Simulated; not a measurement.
C₂H₈ClGeNSi, SMILES `C=C[N]([GeH3])[SiH2]Cl`. The species carries charge 0 and has multiplicity 1.

Cartesian coordinates in Å:
```
C 2.085 0.610 0.428
C 0.964 0.023 0.845
N -0.179 -0.237 0.092
Ge -0.209 0.285 -1.698
Si -1.597 -0.815 0.868
Cl -2.829 0.706 1.517
H 2.912 0.733 1.113
H 2.222 0.980 -0.582
H 0.903 -0.315 1.878
H -1.599 -0.116 -2.205
H 0.006 1.801 -1.792
H 0.906 -0.465 -2.440
H -1.197 -1.581 2.069
H -2.389 -1.608 -0.094
```

(1) List the harmonic frequencies (cm⁻¹, unscaled) at PBE0-D4/def2-TZVP. (Best estimate.)

(2) Is this a minimum?

(3) Give the ideal-gas thermochemistry at 298.15 K and 1 bar (rigid rotor, harmonic oscillator; point group C1, symmetry number 1).

(4) And at 400, 500, 600, 800 and 1000 K?

(5) Rotational constants (cm⁻¹)?

## Answers

(1) The calculation gave: 31, 72, 137, 170, 183, 202, 273, 449, 484, 543, 579, 619, 650, 704, 761, 826, 839, 868, 879, 889, 928, 943, 998, 1094, 1226, 1359, 1450, 1698, 2169, 2169, 2188, 2254, 2272, 3143, 3172, 3265.

(2) Yes, all 36 modes are real.

(3) Zero-point energy 242.2 kJ/mol; H(298) − E = 268.9 kJ/mol; entropy 408.9 J/(mol·K), of which translation 173.8, rotation 125.0, vibration 110.2; G(298) − E = 147.0 kJ/mol. Modes under 100 cm⁻¹ are hindered rotations or soft bends, so the harmonic entropy is rough.

(4) 
```json
{"T (K)": "400", "H − E (kJ/mol)": "285.1", "S (J/mol/K)": "455.6", "G − E (kJ/mol)": "102.9"}
{"T (K)": "500", "H − E (kJ/mol)": "303.8", "S (J/mol/K)": "497.2", "G − E (kJ/mol)": "55.2"}
{"T (K)": "600", "H − E (kJ/mol)": "324.7", "S (J/mol/K)": "535.1", "G − E (kJ/mol)": "3.6"}
{"T (K)": "800", "H − E (kJ/mol)": "371.2", "S (J/mol/K)": "601.9", "G − E (kJ/mol)": "-110.3"}
{"T (K)": "1000", "H − E (kJ/mol)": "422.6", "S (J/mol/K)": "659.2", "G − E (kJ/mol)": "-236.5"}
```

(5) 0.0697, 0.02963, 0.02392.

Wall times of runs on this molecule (14 atoms): PBE0-D4/def2-TZVP relaxation, 65 s; PBE0-D4/def2-TZVP vibrational analysis, 6 min. They ran on 4 threads of Intel Xeon Platinum 8488C. The hosts were shared, and the program was a development build.
